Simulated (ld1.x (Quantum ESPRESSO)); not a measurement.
## PBEsol TM dataset for Cu (Z = 29), fully relativistic all-electron reference.

Input for ld1.x (Quantum ESPRESSO) 7.5:

```
&input
   title='Cu', zed=29., rel=2, dft='PBESOL', iswitch=3,
   config='[Ar] 3d10 4s0 4p1', rel_dist='average',
   nld=5, rlderiv=1.20, eminld=-11.0, emaxld=5.0, deld=0.04
 /
 &inputp
   pseudotype=2, tm=.true., lloc=0,
   nlcc=.false.,
   file_pseudopw='Cu.UPF', file_wfcaegen='ae.wfc', file_wfcncgen='nc.wfc', file_beta='beta', file_chi='chi'
 /
3
3P  2  1   6.00   0.00  0.90  0.90  0.0
3D  3  2  10.00   0.00  1.10  1.10  0.0
3S  1  0   2.00   0.00  1.05  1.05  0.0
 &test
   configts(1)='3s2 3p6 3d10 4s0 4p1'
 /
```

Command:

```bash
ld1.x < Cu.in > Cu.out
```

The program printed (shortened: banner, matrices, multipoles, cross overlaps and the repeated all-electron block are left out):

```
Program LD1 v.7.5
     --------------------------- All-electron run ----------------------------

     Cu
     dirac relativistic calculation

     atomic number is 29.00
     dft =PBESOL   lsd =0 sic =0 latt =0  beta=0.20 tr2=1.0E-14
     Exchange-correlation= PBESOL
                           (   1   4  10   8   0   0   0)
     mesh =1199 r(mesh) = 100.25372 a.u. xmin = -7.00 dx = 0.01250
     1 Ry =  13.60569312 eV, c = 137.03599908

     n l j   nl                  e(Ry)          e(Ha)          e(eV)
     Spin orbit split results
     1 0 0.5 1S 1( 2.00)      -649.9378      -324.9689     -8842.8540
     2 0 0.5 2S 1( 2.00)       -78.1329       -39.0664     -1063.0522
     2 1 0.5 2P 1( 2.00)       -68.4862       -34.2431      -931.8024
     2 1 1.5 2P 1( 4.00)       -66.9818       -33.4909      -911.3337
     3 0 0.5 3S 1( 2.00)        -8.5631        -4.2815      -116.5063
     3 1 0.5 3P 1( 2.00)        -5.5759        -2.7880       -75.8645
     3 1 1.5 3P 1( 4.00)        -5.3865        -2.6932       -73.2864
     3 2 1.5 3D 1( 4.00)        -0.5397        -0.2698        -7.3425
     3 2 2.5 3D 1( 6.00)        -0.5197        -0.2598        -7.0703
     4 0 0.5 4S 1( 0.00)        -0.4453        -0.2227        -6.0589
     4 1 0.5 4P 1( 0.33)        -0.1277        -0.0638        -1.7373
     4 1 1.5 4P 1( 0.67)        -0.1241        -0.0620        -1.6882
     Averaged results
     1 0     1S 1( 2.00)      -649.9378      -324.9689     -8842.8540
     2 0     2S 1( 2.00)       -78.1329       -39.0664     -1063.0522
     2 1     2P 1( 6.00)       -67.4833       -33.7416      -918.1566
     3 0     3S 1( 2.00)        -8.5631        -4.2815      -116.5063
     3 1     3P 1( 6.00)        -5.4496        -2.7248       -74.1458
     3 2     3D 1(10.00)        -0.5277        -0.2638        -7.1792
     4 0     4S 1( 0.00)        -0.4453        -0.2227        -6.0589
     4 1     4P 1( 1.00)        -0.1253        -0.0626        -1.7046

     final scf error:  1.3E-16 reached in  35 iterations

     Etot =   -3306.781190 Ry,   -1653.390595 Ha,  -44991.050097 eV

     Ekin =    3363.728550 Ry,    1681.864275 Ha,   45765.858400 eV
     Encl =   -7969.825517 Ry,   -3984.912759 Ha, -108435.000231 eV
     Eh   =    1431.615574 Ry,     715.807787 Ha,   19478.122169 eV
     Exc  =    -132.299797 Ry,     -66.149898 Ha,   -1800.030435 eV

     normalization and overlap integrals

     s(1S/1S) =  1.000000  <r> =   0.0522  <r2> =    0.0037  r(max) =   0.0341
     s(2S/2S) =  1.000000  <r> =   0.2351  <r2> =    0.0653  r(max) =   0.1960
     s(2P/2P) =  1.000000  <r> =   0.2042  <r2> =    0.0513  r(max) =   0.1565
     s(2P/2P) =  1.000000  <r> =   0.2076  <r2> =    0.0528  r(max) =   0.1585
     s(3S/3S) =  1.000000  <r> =   0.7129  <r2> =    0.5882  r(max) =   0.6112
     s(3P/3P) =  1.000000  <r> =   0.7432  <r2> =    0.6543  r(max) =   0.6112
     s(3P/3P) =  1.000000  <r> =   0.7541  <r2> =    0.6736  r(max) =   0.6189
     s(3D/3D) =  1.000000  <r> =   1.0222  <r2> =    1.4687  r(max) =   0.6036
     s(3D/3D) =  1.000000  <r> =   1.0335  <r2> =    1.5060  r(max) =   0.6036
     s(4S/4S) =  1.000000  <r> =   2.8141  <r2> =    9.3271  r(max) =   2.2149
     s(4P/4P) =  1.000000  <r> =   4.4552  <r2> =   24.1089  r(max) =   3.3042
     s(4P/4P) =  1.000000  <r> =   4.5269  <r2> =   24.8695  r(max) =   3.3458

     ------------------------ End of All-electron run ------------------------

     --------------------- Generating NC pseudopotential ---------------------

      Generating local pot.: lloc=0, matching radius rcloc =   1.0500

     Fully relativistic calculation: |psi|^2

     Wfc 3P LC norm =  0.99959322 SC norm =  0.00040569 missing  0.00000109

     Wfc 3P LC norm =  0.99960256 SC norm =  0.00039156 missing  0.00000588

     Wfc 3D LC norm =  0.99974977 SC norm =  0.00024992 missing  0.00000031

     Wfc 3D LC norm =  0.99975303 SC norm =  0.00023030 missing  0.00001667

      Wfc   3P  rcut= 0.889  Using Troullier-Martins method

      Wfc   3P  rcut= 0.889  Using Troullier-Martins method

      Wfc   3D  rcut= 1.114  Using Troullier-Martins method

      Wfc   3D  rcut= 1.114  Using Troullier-Martins method

     ------------------- End of pseudopotential generation -------------------

     Computing logarithmic derivative in   1.19300
     Computing logarithmic derivative in   1.19300
     Computing the partial wave expansion
       no projector for channel:   0
     R is outside the sphere for l=    1 j= 0.50
     R is outside the sphere for l=    1 j= 1.50
     R is outside the sphere for l=    2 j= 1.50
     R is outside the sphere for l=    2 j= 2.50

     ---------------------- Testing the pseudopotential ----------------------

     Cu
     dirac relativistic calculation

     atomic number is 29.00   valence charge is 19.00
     dft =PBESOL   lsd =0 sic =0 latt =0  beta=0.20 tr2=1.0E-14
     mesh =1199 r(mesh) = 100.25372 xmin = -7.00 dx = 0.01250

     n l  j  nl             e AE (Ry)       e PS (Ry)    De AE-PS (Ry)
     1 0 0.5 3S   1( 2.00)       -8.56306       -8.56306        0.00001
     2 1 0.5 3P   1( 2.00)       -5.57594       -5.57595        0.00002
     2 1 1.5 3P   1( 4.00)       -5.38645       -5.38661        0.00015
     3 2 1.5 3D   1( 4.00)       -0.53966       -0.53963       -0.00004
     3 2 2.5 3D   1( 6.00)       -0.51966       -0.51969        0.00003
     2 0 0.5 4S   1( 0.00)       -0.44532       -0.48649        0.04117  !
     3 1 0.5 4P   1( 0.33)       -0.12769       -0.13156        0.00387
     3 1 1.5 4P   1( 0.67)       -0.12408       -0.12765        0.00357

     eps = 2.7E-15  iter = 41

     Etot =   -3306.781190 Ry,   -1653.390595 Ha,  -44991.050097 eV
     Etotps =  -390.580279 Ry,    -195.290140 Ha,   -5314.115421 eV

     Ekin =     226.257242 Ry,     113.128621 Ha,    3078.386596 eV
     Encl =    -840.493193 Ry,    -420.246596 Ha,  -11435.492454 eV
     Ehrt =     346.859753 Ry,     173.429876 Ha,    4719.267355 eV
     Ecxc =     -36.980477 Ry,     -18.490239 Ha,    -503.145022 eV
     Epseu=     -86.223604 Ry,     -43.111802 Ha,   -1173.131896 eV

     ---------------------- End of pseudopotential test ----------------------
```

Generation and configuration tests took about 1.9 s on one core of a shared server CPU.

Transferability test of the new file with ld1.x, input:

```
&input
   title='Cu', zed=29., rel=2, dft='PBESOL', iswitch=2,
   config='[Ar] 3d10 4s0 4p1', rel_dist='average'
 /
 &test
   file_pseudo='Cu.UPF', nconf=8,
   configts(1)='3s2 3p6 3d10 4s0 4p1',
   configts(2)='3s2 3p6 3d10 4s1 4p0',
   configts(3)='3s2 3p6 3d10 4s0 4p0',
   configts(4)='3s2 3p6 3d9 4s0 4p0',
   configts(5)='3s2 3p6 3d10 4s0.5 4p0',
   configts(6)='3s2 3p6 3d9 4s1 4p0',
   configts(7)='3s2 3p5 3d10 4s1 4p0',
   configts(8)='3s2 3p6 3d7 4s0 4p0'
 /
```

```bash
ld1.x < Cu.test.in > Cu.test.out
```

Pseudopotential blocks of its output, shortened (energy terms left out):

```
     ---------------------- Testing the pseudopotential ----------------------

     n l  j  nl             e AE (Ry)       e PS (Ry)    De AE-PS (Ry)
     1 0 0.5 3S   1( 2.00)       -8.56306       -8.56306        0.00001
     2 1 0.5 3P   1( 2.00)       -5.57594       -5.57595        0.00002
     2 1 1.5 3P   1( 4.00)       -5.38645       -5.38661        0.00015
     3 2 1.5 3D   1( 4.00)       -0.53966       -0.53963       -0.00004
     3 2 2.5 3D   1( 6.00)       -0.51966       -0.51969        0.00003
     2 0 0.5 4S   1( 0.00)       -0.44532       -0.48649        0.04117  !
     3 1 0.5 4P   1( 0.33)       -0.12769       -0.13156        0.00387
     3 1 1.5 4P   1( 0.67)       -0.12408       -0.12765        0.00357

     eps = 7.0E-15  iter = 67

     Etot =   -3306.781190 Ry,   -1653.390595 Ha,  -44991.050097 eV
     Etotps =  -390.580279 Ry,    -195.290140 Ha,   -5314.115420 eV

     ---------------------- End of pseudopotential test ----------------------

          ---------------------- Testing the pseudopotential ----------------------

     n l  j  nl             e AE (Ry)       e PS (Ry)    De AE-PS (Ry)
     1 0 0.5 3S   1( 2.00)       -8.40629       -8.39124       -0.01506  !
     2 1 0.5 3P   1( 2.00)       -5.41814       -5.40285       -0.01528  !
     2 1 1.5 3P   1( 4.00)       -5.22827       -5.21321       -0.01506  !
     3 2 1.5 3D   1( 4.00)       -0.38390       -0.36936       -0.01455  !
     3 2 2.5 3D   1( 6.00)       -0.36404       -0.34963       -0.01441  !
     2 0 0.5 4S   1( 1.00)       -0.33869       -0.36787        0.02919  !
     3 1 0.5 4P   1( 0.00)       -0.04858       -0.04696       -0.00162
     3 1 1.5 4P   1( 0.00)       -0.04592       -0.04417       -0.00175

     eps = 6.0E-15  iter = 40

     Etot =   -3307.087672 Ry,   -1653.543836 Ha,  -44995.219995 eV
     Etotps =  -390.921030 Ry,    -195.460515 Ha,   -5318.751564 eV
     dEtot_ae =      -0.306482 Ry
     dEtot_ps =      -0.340750 Ry,   Delta E=       0.034268 Ry

     ---------------------- End of pseudopotential test ----------------------

          ---------------------- Testing the pseudopotential ----------------------

     n l  j  nl             e AE (Ry)       e PS (Ry)    De AE-PS (Ry)
     1 0 0.5 3S   1( 2.00)       -9.03670       -9.04357        0.00688  !
     2 1 0.5 3P   1( 2.00)       -6.05059       -6.05756        0.00696  !
     2 1 1.5 3P   1( 4.00)       -5.86141       -5.86850        0.00709  !
     3 2 1.5 3D   1( 4.00)       -1.01475       -1.02187        0.00712  !
     3 2 2.5 3D   1( 6.00)       -0.99465       -1.00183        0.00717  !
     2 0 0.5 4S   1( 0.00)       -0.86538       -0.91944        0.05406  !
     3 1 0.5 4P   1( 0.00)       -0.47440       -0.48557        0.01117  !
     3 1 1.5 4P   1( 0.00)       -0.46765       -0.47833        0.01068  !

     eps = 8.8E-15  iter = 75

     Etot =   -3306.492047 Ry,   -1653.246024 Ha,  -44987.116109 eV
     Etotps =  -390.284213 Ry,    -195.142107 Ha,   -5310.087238 eV
     dEtot_ae =       0.289143 Ry
     dEtot_ps =       0.296066 Ry,   Delta E=      -0.006923 Ry

     ---------------------- End of pseudopotential test ----------------------

          ---------------------- Testing the pseudopotential ----------------------

     n l  j  nl             e AE (Ry)       e PS (Ry)    De AE-PS (Ry)
     1 0 0.5 3S   1( 2.00)      -10.28309      -10.29094        0.00785  !
     2 1 0.5 3P   1( 2.00)       -7.28836       -7.29629        0.00793  !
     2 1 1.5 3P   1( 4.00)       -7.09699       -7.10512        0.00813  !
     3 2 1.5 3D   1( 3.60)       -2.18902       -2.19630        0.00728  !
     3 2 2.5 3D   1( 5.40)       -2.16693       -2.17430        0.00736  !
     2 0 0.5 4S   1( 0.00)       -1.62758       -1.71118        0.08360  !
     3 1 0.5 4P   1( 0.00)       -1.12006       -1.14182        0.02176  !
     3 1 1.5 4P   1( 0.00)       -1.10748       -1.12842        0.02095  !

     eps = 1.5E-15  iter = 75

     Etot =   -3304.925527 Ry,   -1652.462763 Ha,  -44965.802515 eV
     Etotps =  -388.710192 Ry,    -194.355096 Ha,   -5288.671586 eV
     dEtot_ae =       1.855663 Ry
     dEtot_ps =       1.870087 Ry,   Delta E=      -0.014424 Ry

     ---------------------- End of pseudopotential test ----------------------

          ---------------------- Testing the pseudopotential ----------------------

     n l  j  nl             e AE (Ry)       e PS (Ry)    De AE-PS (Ry)
     1 0 0.5 3S   1( 2.00)       -8.70554       -8.70057       -0.00497
     2 1 0.5 3P   1( 2.00)       -5.71838       -5.71335       -0.00503  !
     2 1 1.5 3P   1( 4.00)       -5.52884       -5.52400       -0.00484
     3 2 1.5 3D   1( 4.00)       -0.68413       -0.67967       -0.00446
     3 2 2.5 3D   1( 6.00)       -0.66416       -0.65981       -0.00436
     2 0 0.5 4S   1( 0.50)       -0.59245       -0.63343        0.04098  !
     3 1 0.5 4P   1( 0.00)       -0.24770       -0.25136        0.00367
     3 1 1.5 4P   1( 0.00)       -0.24295       -0.24628        0.00334

     eps = 1.0E-14  iter = 34

     Etot =   -3306.855813 Ry,   -1653.427906 Ha,  -44992.065391 eV
     Etotps =  -390.671676 Ry,    -195.335838 Ha,   -5315.358930 eV
     dEtot_ae =      -0.074623 Ry
     dEtot_ps =      -0.091396 Ry,   Delta E=       0.016774 Ry

     ---------------------- End of pseudopotential test ----------------------

          ---------------------- Testing the pseudopotential ----------------------

     n l  j  nl             e AE (Ry)       e PS (Ry)    De AE-PS (Ry)
     1 0 0.5 3S   1( 2.00)       -9.48596       -9.46187       -0.02409  !
     2 1 0.5 3P   1( 2.00)       -6.49061       -6.46665       -0.02396  !
     2 1 1.5 3P   1( 4.00)       -6.29889       -6.27534       -0.02355  !
     3 2 1.5 3D   1( 3.60)       -1.40123       -1.37829       -0.02293  !
     3 2 2.5 3D   1( 5.40)       -1.37942       -1.35669       -0.02274  !
     2 0 0.5 4S   1( 1.00)       -0.99837       -1.04997        0.05161  !
     3 1 0.5 4P   1( 0.00)       -0.56592       -0.56883        0.00291
     3 1 1.5 4P   1( 0.00)       -0.55746       -0.55988        0.00243

     eps = 6.7E-15  iter = 80

     Etot =   -3306.234570 Ry,   -1653.117285 Ha,  -44983.612954 eV
     Etotps =  -390.086146 Ry,    -195.043073 Ha,   -5307.392400 eV
     dEtot_ae =       0.546620 Ry
     dEtot_ps =       0.494133 Ry,   Delta E=       0.052487 Ry

     ---------------------- End of pseudopotential test ----------------------

          ---------------------- Testing the pseudopotential ----------------------

     n l  j  nl             e AE (Ry)       e PS (Ry)    De AE-PS (Ry)
     1 0 0.5 3S   1( 2.00)       -9.56664       -9.53958       -0.02706  !
     2 1 0.5 3P   1( 1.67)       -6.57065       -6.54065       -0.03000  !
     2 1 1.5 3P   1( 3.33)       -6.37806       -6.34827       -0.02979  !
     3 2 1.5 3D   1( 4.00)       -1.46124       -1.43900       -0.02224  !
     3 2 2.5 3D   1( 6.00)       -1.43908       -1.41696       -0.02212  !
     2 0 0.5 4S   1( 1.00)       -1.00553       -1.05834        0.05280  !
     3 1 0.5 4P   1( 0.00)       -0.56864       -0.57120        0.00256
     3 1 1.5 4P   1( 0.00)       -0.56002       -0.56211        0.00208

     eps = 6.8E-15  iter = 29

     Etot =   -3301.249996 Ry,   -1650.624998 Ha,  -44915.794367 eV
     Etotps =  -385.105830 Ry,    -192.552915 Ha,   -5239.631745 eV
     dEtot_ae =       5.531194 Ry
     dEtot_ps =       5.474449 Ry,   Delta E=       0.056745 Ry

     ---------------------- End of pseudopotential test ----------------------

          ---------------------- Testing the pseudopotential ----------------------

     n l  j  nl             e AE (Ry)       e PS (Ry)    De AE-PS (Ry)
     1 0 0.5 3S   1( 2.00)      -13.47963      -13.48636        0.00673  !
     2 1 0.5 3P   1( 2.00)      -10.45537      -10.45789        0.00252
     2 1 1.5 3P   1( 4.00)      -10.25477      -10.25791        0.00314
     3 2 1.5 3D   1( 2.80)       -5.22635       -5.21885       -0.00750  !
     3 2 2.5 3D   1( 4.20)       -5.19988       -5.19274       -0.00714  !
     2 0 0.5 4S   1( 0.00)       -3.51349       -3.69207        0.17859  !
     3 1 0.5 4P   1( 0.00)       -2.81193       -2.86977        0.05784  !
     3 1 1.5 4P   1( 0.00)       -2.78640       -2.84298        0.05657  !

     eps = 7.5E-15  iter = 69

     Etot =   -3297.673782 Ry,   -1648.836891 Ha,  -44867.137501 eV
     Etotps =  -381.453929 Ry,    -190.726965 Ha,   -5189.945103 eV
     dEtot_ae =       9.107408 Ry
     dEtot_ps =       9.126350 Ry,   Delta E=      -0.018942 Ry

     ---------------------- End of pseudopotential test ----------------------
```
